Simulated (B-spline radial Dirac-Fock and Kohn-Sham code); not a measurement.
# Anomalous scattering factors of Bk, 558.5 eV to 6.011 keV

Model: the dispersion relation over Dirac-Hartree-Slater subshell photoionisation cross sections, with the Kissel-Pratt high-energy constant (isolated atom, no bound-bound lines or fine structure). Program: a B-spline atomic structure program. The forward scattering factor is f₀ + f′ + i f″.

Input file task.json (cfg lists n, l and occupation; rrms is the nuclear radius in fm):

```json
{"items": [{
  "Z": 97,
  "q": 0,
  "cfg": [[1, 0, 2], [2, 0, 2], [2, 1, 6], [3, 0, 2], [3, 1, 6], [3, 2, 10], [4, 0, 2], [4, 1, 6], [4, 2, 10], [4, 3, 14], [5, 0, 2], [5, 1, 6], [5, 2, 10], [5, 3, 9], [6, 0, 2], [6, 1, 6], [7, 0, 2]],
  "A": 247,
  "rrms": 5.8153,
  "do": "dispersion",
  "hv": [558.5, 834.0, 1000.0, 1006.0, 1106.0, 1131.0, 1175.0, 1210.0, 1253.6, 1425.0, 1486.9, 1893.0, 1900.0, 2000.0, 2984.4, 3795.0, 4000.0, 4510.9, 5414.7, 5525.0, 5621.0, 6000.0, 6011.0, 6403.9, 6930.3, 8047.8, 9251.7, 9625.0, 9828.0, 12000.0, 15000.0, 17479.3, 22162.9, 24209.8, 27650.0, 30000.0, 33150.0, 40000.0, 42700.0, 42770.0, 44740.0, 55420.0, 72510.0, 76040.0],
  "edges": {"K": 131556.0, "L1": 25256.0, "L2": 24371.0, "L3": 19435.0, "M1": 6545.0, "M2": 6138.0, "M3": 4976.0, "M4": 4353.0, "M5": 4127.0, "N1": 1748.0, "N2": 1558.0, "N3": 1249.0, "N4": 955.0, "N5": 898.0, "N6": 511.0, "N7": 495.0, "O1": 399.0, "O2": 326.0, "O3": 237.0, "O4": 130.0, "O5": 117.0}
}]}
```

Run with: `python xray2_run.py task.json out`

Edges near this range: M1 6545.0 eV, M2 6138.0 eV, M3 4976.0 eV, M4 4353.0 eV, M5 4127.0 eV, N1 1748.0 eV, N2 1558.0 eV, N3 1249.0 eV, N4 955.0 eV, N5 898.0 eV, N6 511.0 eV, N7 495.0 eV, O1 399.0 eV.

| hν (eV) | λ (Å) | f′ (e) | f″ (e) |
| --- | --- | --- | --- |
| 558.5 | 22.20 | -87.293 | 9.888 |
| 834 | 14.87 | -57.962 | 42.243 |
| 1000 | 12.40 | -47.999 | 45.089 |
| 1006 | 12.32 | -47.455 | 44.957 |
| 1106 | 11.21 | -41.131 | 42.175 |
| 1131 | 10.96 | -40.008 | 41.462 |
| 1175 | 10.55 | -38.384 | 40.213 |
| 1210 | 10.25 | -37.505 | 39.234 |
| 1253.6 | 9.890 | -37.416 | 40.814 |
| 1425 | 8.701 | -30.170 | 36.153 |
| 1486.9 | 8.338 | -28.799 | 34.692 |
| 1893 | 6.550 | -23.136 | 27.817 |
| 1900 | 6.525 | -23.070 | 27.705 |
| 2000 | 6.199 | -22.249 | 26.180 |
| 2984.4 | 4.154 | -20.754 | 16.277 |
| 3795 | 3.267 | -25.943 | 11.962 |
| 4000 | 3.100 | -30.503 | 11.154 |
| 4510.9 | 2.749 | -25.864 | 30.743 |
| 5414.7 | 2.290 | -13.612 | 27.110 |
| 5525 | 2.244 | -12.756 | 26.294 |
| 5621 | 2.206 | -12.139 | 25.613 |
| 6000 | 2.066 | ? | ? |
| 6011 | 2.063 | -10.722 | 23.095 |

**Question.** What are f′ and f″ at 6000 eV?

**Answer.** f′ = -10.730 and f″ = 23.161 electrons. By the optical theorem f″ corresponds to a photoabsorption cross section 2 rₑ λ f″ = 270000 b.

Values without a named source are computed, but for edge energies of neutral atoms, which are taken from tables.
